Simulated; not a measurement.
Results of a calculation; reference values are marked as such.
All-electron atom: Mc I in [Rn] 5f14 6d8 7s2 7p3 7d2 (a chosen configuration; the ground configuration is not known).

Level of theory: Dirac Kohn-Sham, PBE, spin-unpolarised, spherical densities, finite nucleus; open shells are shared between the two j in proportion to 2j + 1; Fermi nuclear charge, rms radius 6.1 fm (estimated from 0.836 A^(1/3) + 0.57 fm) (a radial shooting solver on a logarithmic mesh with Libxc functionals).

Energy parts (eV):
| part | energy |
|---|---|
| total | -1387175.67 |
| kinetic | 2045155.73 |
| electron-nucleus | -3899521.82 |
| Hartree | 487388.44 |
| exchange-correlation | -20198.02 |

Orbitals (lengths in bohr, moments of r in powers of bohr):
orbital  occ.  eigenvalue (eV)      <r^2>
1s1/2       2        -205909.0  0.0001280
2s1/2       2        -42415.49   0.001805
2p1/2       2        -41473.35   0.001141
2p3/2       4        -28824.98   0.002288
3s1/2       2        -11451.69    0.01203
3p1/2       2        -10960.58    0.01041
3p3/2       4        -7888.120    0.01638
3d3/2       4        -7090.218    0.01195
3d5/2       6        -6584.366    0.01344
4s1/2       2        -3329.946    0.05408
4p1/2       2        -3082.404    0.05209
4p3/2       4        -2199.254    0.07592
4d3/2       4        -1808.709    0.07168
4d5/2       6        -1670.541    0.07834
4f5/2       6        -1159.127    0.06642
4f7/2       8        -1118.116    0.06932
5s1/2       2        -901.6425     0.2072
5p1/2       2        -788.3526     0.2132
5p3/2       4        -530.6464     0.3062
5d3/2       4        -364.2044     0.3411
5d5/2       6        -328.4386     0.3727
6s1/2       2        -189.8195     0.8292
6p1/2       2        -147.0303     0.9278
5f5/2       6        -130.3001     0.4873
5f7/2       8        -122.3461     0.5102
6p3/2       4         -88.8001      1.412
6d3/2     3.2         -37.6239      2.116
6d5/2     4.8         -32.2194      2.384
7s1/2       2         -28.2576      4.187
7p1/2       1         -17.2047      5.553
7p3/2       2          -9.2358      9.588
7d3/2     0.8          -1.3126      36.33
7d5/2     1.2          -1.1037      42.76

The highest occupied level is 7d5/2 at -1.104 eV. Summed over all electrons, <r^2> = 156.0 bohr^2, which gives a Langevin (diamagnetic) susceptibility term of -124 x 10^-6 cm^3/mol. The density falls to 0.001 e/bohr^3 at r = 5.57 bohr. The electron density at the nucleus is 4.61e+07 e/bohr^3.

The run behind this took 0.27 s (wall time) on one thread (processor not recorded).
